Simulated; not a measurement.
A further run on [CrO(cat)2]- (C₁₂H₈CrO₅⁻).

```yaml
crystal:
  periodic: [false, false, false]
  atoms:
    - {symbol: Cr, position_ang: [0.007513, -0.001995, 1.074283]}
    - {symbol: O, position_ang: [0.020207, -0.002996, 2.641162]}
    - {symbol: O, position_ang: [1.800584, 0.019311, 0.499548]}
    - {symbol: C, position_ang: [2.251213, 1.233627, 0.166135]}
    - {symbol: C, position_ang: [3.571747, 1.551415, -0.189414]}
    - {symbol: C, position_ang: [3.886015, 2.884206, -0.529927]}
    - {symbol: C, position_ang: [2.894634, 3.879632, -0.520648]}
    - {symbol: C, position_ang: [1.563867, 3.567508, -0.170407]}
    - {symbol: C, position_ang: [1.244150, 2.244988, 0.175820]}
    - {symbol: O, position_ang: [0.031131, 1.796136, 0.516289]}
    - {symbol: H, position_ang: [4.332534, 0.755992, -0.195195]}
    - {symbol: H, position_ang: [4.920519, 3.143241, -0.806949]}
    - {symbol: H, position_ang: [3.155324, 4.915640, -0.790380]}
    - {symbol: H, position_ang: [0.771432, 4.331368, -0.161547]}
    - {symbol: O, position_ang: [-1.793456, -0.022175, 0.526010]}
    - {symbol: C, position_ang: [-2.248929, -1.234641, 0.192723]}
    - {symbol: C, position_ang: [-3.573430, -1.550009, -0.149682]}
    - {symbol: C, position_ang: [-3.893056, -2.881960, -0.489032]}
    - {symbol: C, position_ang: [-2.901947, -3.877527, -0.496928]}
    - {symbol: C, position_ang: [-1.565934, -3.566699, -0.165452]}
    - {symbol: C, position_ang: [-1.241644, -2.246322, 0.184668]}
    - {symbol: O, position_ang: [-0.024709, -1.799058, 0.512375]}
    - {symbol: H, position_ang: [-4.334758, -0.755144, -0.139029]}
    - {symbol: H, position_ang: [-4.931528, -3.140030, -0.751795]}
    - {symbol: H, position_ang: [-3.166835, -4.912719, -0.765790]}
    - {symbol: H, position_ang: [-0.774634, -4.331808, -0.166829]}
basis:
  gaussian: {orbitals: cc-pVTZ-DK, fitting: {mean_field: def2-universal-jkfit}}
total_charge: -1
magnetization: {spin_polarized: true, initial_magnetization: 1}
hamiltonian: {xc: {name: CAM-B3LYP}, dispersion: d4}
```

```sh
$ dft run in.yaml --threads 2 --pin off --events-out ev --progress --plain --max-ram 32768MiB --backend cuda --devices 0, --max-vram 18GiB
```

Output, abridged:

```
Functional definition: CAM-B3LYP
  name "CAM-B3LYP"
  cite "Yanai, Tew & Handy, Chem. Phys. Lett. 393, 51 (2004) doi:10.1016/j.cplett.2004.06.011"
  cite "Iikura, Tsuneda, Yanai & Hirao, J. Chem. Phys. 115, 3540 (2001) doi:10.1063/1.1383587"
  cite "Becke, Phys. Rev. A 38, 3098 (1988) doi:10.1103/PhysRevA.38.3098"
  cite "Lee, Yang & Parr, Phys. Rev. B 37, 785 (1988) doi:10.1103/PhysRevB.37.785"
  cite "Vosko, Wilk & Nusair, Can. J. Phys. 58, 1200 (1980) doi:10.1139/p80-159"
  parameter alpha = 0.19
  parameter beta = 0.46
  parameter omega = 0.33/bohr
  parameter ac = 0.81
  # Exact exchange under (alpha + beta erf(omega r))/r, Becke's under what is left of 1/r.
  exchange = (1 - alpha - beta)*b88_x + beta*b88_x_sr(omega) + alpha*exact_x + beta*exact_x_lr(omega)
  correlation = (1 - ac)*vwn5_c + ac*lyp_c
1693 factors; integrals over basis functions are off by at most 9.0e-1 eV
1693 factors; integrals over basis functions are off by at most 2.3e-6 eV
mean field evaluation 1: about -51393.1256 eV, gradient 9.0e1 eV
mean field evaluation 2: about -50883.9536 eV, gradient 4.4e2 eV
mean field evaluation 4: about -51418.6363 eV, gradient 2.8e1 eV
mean field evaluation 8: about -51420.8832 eV, gradient 3.5e-1 eV
mean field evaluation 16: about -51420.8908 eV, gradient 2.0e-2 eV
mean field -51420.89081169 eV, -1889.6828829980 hartree, gradient 8.5e-5 eV, S^2 0.780777; 0 other end points of the search recorded, 0 dependent functions left out
reference -51420.89104875 eV, -1889.6828917098 hartree; 73, 72 occupied and 617, 618 virtual orbitals, 1693 factors
Total energy: -51421.83392156 eV, -1889.7175416466 hartree
Relativity: scalar
```

It took 25 s on 2 threads of AMD EPYC 7R13 on a shared host and a share (18 GiB) of an NVIDIA H100 80GB HBM3, peak host memory 1.3 GiB.

DK, ANO-RCC and x2c sets are all-electron and run with scalar relativity unless a key says otherwise. The highest occupied level of an anion often lies above zero with these methods, and sets without diffuse functions describe the outer electron poorly.
